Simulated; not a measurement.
C4H8Si can be A, `C#C[SiH2]CC`, or B, `CC#CC[SiH3]`.

Computed with an electronic-structure code on PBE0-D4/def2-TZVP structures; ΔE is electronic, products minus reactants. CCSD(T)/CBS is the MP2 limit (def2-TZVPP, def2-QZVPP) plus CCSD(T) − MP2 in def2-TZVPP, frozen cores. DFT in def2-TZVPP. B3LYP here is the variant with VWN-RPA as its local correlation; programs differ in this. Each species was taken in one conformer, which may not be the lowest.

A:

```xyz
13

C    -1.049   -1.576    2.211
C    -0.341   -1.384    1.252
Si    0.724   -1.049   -0.198
C     0.785    0.791   -0.531
C    -0.581    1.408   -0.813
H    -1.672   -1.752    3.057
H     2.079   -1.590    0.085
H     0.150   -1.776   -1.362
H     1.465    0.952   -1.376
H     1.254    1.273    0.334
H    -1.049    0.956   -1.692
H    -1.262    1.263    0.029
H    -0.504    2.482   -0.997
```

B:

```xyz
13

C     2.113    1.420   -1.124
C     1.118    0.445   -0.721
C     0.298   -0.373   -0.395
C    -0.716   -1.310    0.039
Si   -1.866   -0.502    1.303
H     2.085    1.585   -2.204
H     3.120    1.082   -0.865
H     1.947    2.383   -0.634
H    -1.316   -1.660   -0.808
H    -0.262   -2.197    0.494
H    -2.536    0.674    0.693
H    -1.084   -0.066    2.487
H    -2.901   -1.481    1.736
```

**Question.** Which isomer does CCSD(T)/CBS put lower? Give the gap. (An estimate is asked.)

**Answer.** The calculation gave: A, by 8.7 kcal/mol.

**Question.** Give E(B) − E(A) in kcal/mol with B3LYP-D4, r2SCAN-D4, CCSD(T)/def2-TZVPP, ωB97M-V, HF/def2-TZVPP, B2PLYP, B3LYP. (Estimate.)

**Answer.** Computed: B3LYP-D4 6.2, r2SCAN-D4 6.3, CCSD(T)/def2-TZVPP 8.4, ωB97M-V 7.4, HF/def2-TZVPP 6.4, B2PLYP 6.9, B3LYP 5.4. None reverses the order clearly.

Largest T1 diagnostic: 0.011.

In def2-TZVPP, CCSD(T) changes the Hartree–Fock value by +2.0 kcal/mol (the triples alone add +0.3 kcal/mol) and MP2 changes it by +1.7 kcal/mol. The D4 term adds +0.8 kcal/mol with B3LYP and +0.4 kcal/mol with PBE0; it sums over pairs of atoms, weighted by their polarisabilities, and B3LYP, whose exchange is more repulsive, gets the larger term.

Wall-clock times of runs on species here (13 atoms): PBE0-D4/def2-TZVPP single point (2 runs), 3.1 to 3.2 s each; B3LYP-D4/def2-TZVPP single point (2 runs), 5.5 s each; B97M-V/def2-TZVPP single point, 10 s; PBE0-D4/def2-TZVP relaxation (2 runs), 23 to 28 s each; MP2/def2-QZVPP single point (2 runs), 27 to 30 s each; CCSD(T)/def2-TZVPP single point (2 runs), 3.1 to 3.2 min each. They ran on 4 threads of Arm Neoverse V1 or Arm Neoverse V2. The hosts were shared, and the program was a development build.
